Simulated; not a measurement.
Species: SnH3S, charge 0, doublet. SnH3S (SMILES [SH][SnH2], doublet).
B3LYP-D3(BJ)/def2-TZVP minimum from the program:
```xyz
5

Sn    -0.5344    -0.2328    -0.0977
S      1.6874     0.7419     0.1885
H     -1.5470     1.1596    -0.2947
H     -0.9296    -1.0324     1.3941
H      2.1999    -0.3572     0.7680
```
Charge 0, spin multiplicity 2.

Total energies in def2-SVP, 13 correlated electrons, 14 frozen orbitals. UHF or UKS for unpaired electrons; spin-orbit terms are left out. Correlated methods leave the cores frozen (noble-gas shells, and filled d and f shells in the p block). Past Kr the def2 sets carry scalar-relativistic core potentials. Spin-orbit terms, left out, reach several kcal/mol for Br and I, and more for heavier atoms.

| method | program | energy (Eh) | minus CCSDT(Q) (mEh) |
|---|---|---|---|
| HF | unnamed code | -612.48411 | 249.11 |
| MP2 | unnamed code | -612.68956 | 43.66 |
| CCSD | unnamed code | -612.72516 | 8.07 |
| CCSD(T) | unnamed code | -612.73172 | 1.50 |
| CCSDT(Q) | unnamed code | -612.73322 | 0.00 |

Rough core times of the program's runs on a shared machine: CCSD(T) under 20 s, CCSDT(Q) 2 min.
